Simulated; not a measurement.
The palladium ion Pd4+, configuration [Kr] 4d6.

Method: Dirac Kohn-Sham, RPBE, spin-unpolarised, spherical densities, finite nucleus; open shells are shared between the two j in proportion to 2j + 1; Fermi nuclear charge, rms radius 4.5318 fm; computed with a radial shooting solver on a logarithmic mesh with Libxc functionals.

Energy parts (eV):
part                       energy
total                 -137226.633
kinetic                143339.119
electron-nucleus      -330169.780
Hartree                 53483.707
exchange-correlation    -3879.680

Orbitals (lengths in bohr, moments of r in powers of bohr; <r^-3> diverges for s and p1/2; r(90%) holds 90 % of the orbital's charge):
| orbital | occ. | eigenvalue (eV) | <r^-3> | r(90%) |
|---|---|---|---|---|
| 1s1/2 | 2 | -24212.73 | - | 0.0571 |
| 2s1/2 | 2 | -3585.722 | - | 0.214 |
| 2p1/2 | 2 | -3329.870 | - | 0.192 |
| 2p3/2 | 4 | -3170.500 | 3251 | 0.199 |
| 3s1/2 | 2 | -695.3989 | - | 0.559 |
| 3p1/2 | 2 | -594.4898 | - | 0.560 |
| 3p3/2 | 4 | -566.6872 | 576.4 | 0.575 |
| 3d3/2 | 4 | -388.2879 | 87.82 | 0.563 |
| 3d5/2 | 6 | -382.7412 | 82.89 | 0.568 |
| 4s1/2 | 2 | -143.0023 | - | 1.35 |
| 4p1/2 | 2 | -111.2958 | - | 1.46 |
| 4p3/2 | 4 | -106.6194 | 97.19 | 1.50 |
| 4d3/2 | 2.4 | -57.5691 | 10.12 | 1.90 |
| 4d5/2 | 3.6 | -56.9439 | 9.509 | 1.92 |
| 5s1/2 | 0 | -41.7873 | - | 3.21 |
| 5p1/2 | 0 | -33.9141 | - | 3.60 |
| 5p3/2 | 0 | -33.1798 | 15.40 | 3.66 |

The highest occupied level is 4d5/2 at -56.944 eV. Summed over all electrons, <r^2> = 22.94 bohr^2, which gives a Langevin (diamagnetic) susceptibility term of -18.2 x 10^-6 cm^3/mol. The electron density at the nucleus is 1.329e+05 e/bohr^3. For comparison, the ionisation energy in NIST's Atomic Spectra Database is 61 eV (theoretical). In exact Kohn-Sham theory the highest level is minus the ionisation energy, but local and semilocal functionals leave it too shallow, through self-interaction and a potential that decays too fast; potentials with the right tail come closer. The density falls to 0.001 e/bohr^3 at r = 2.94 bohr.

Beside tabulated values, note that spin-unpolarised runs miss the spin-polarisation part of the exchange energy of open shells.

Time and hardware: the calculation behind this took 0.12 s on one thread (processor not recorded).
